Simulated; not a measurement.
Ac4+, configuration [Hg] 6p5 (the NIST ground configuration). Method: scalar-relativistic Kohn-Sham, OLYP, spin-unpolarised, spherical densities, finite nucleus; Fermi nuclear charge, rms radius 5.6697 fm; computed with a radial shooting solver on a logarithmic mesh with Libxc functionals. Some entries of the table are withheld. Estimate them.

| orbital | occ. | eigenvalue (eV) | r(max) (bohr) | <1/r> (bohr^-1) |
|---|---|---|---|---|
| 1s | 2 | -107015.1 | 0.008619 | 115.7 |
| 2s | 2 | -19797.10 | 0.05081 | 27.25 |
| 2p | 6 | -16643.48 | 0.04303 | 23.16 |
| 3s | 2 | -4965.933 | 0.1435 | 10.07 |
| 3p | 6 | -4082.140 | 0.1455 | 8.910 |
| 3d | 10 | -3274.142 | 0.1187 | 8.300 |
| 4s | 2 | -1261.135 | 0.3203 | 4.383 |
| 4p | 6 | -971.7710 | 0.3408 | 3.886 |
| 4d | 10 | -666.6725 | 0.3444 | 3.510 |
| 4f | 14 | -338.1639 | 0.3015 | (1) |
| 5s | 2 | -298.5334 | 0.6735 | 1.946 |
| 5p | 6 | -210.9970 | 0.7478 | 1.683 |
| 5d | 10 | -115.6871 | 0.8549 | 1.379 |
| 6s | 2 | -74.3542 | 1.450 | (2) |
| 6p | 5 | -52.5668 | 1.708 | 0.6908 |

Answer. 
(1) 4f <1/r> (bohr^-1): 3.159
(2) 6s <1/r> (bohr^-1): 0.8380

The run behind this needed 0.16 s (wall time) on one thread (processor not recorded).
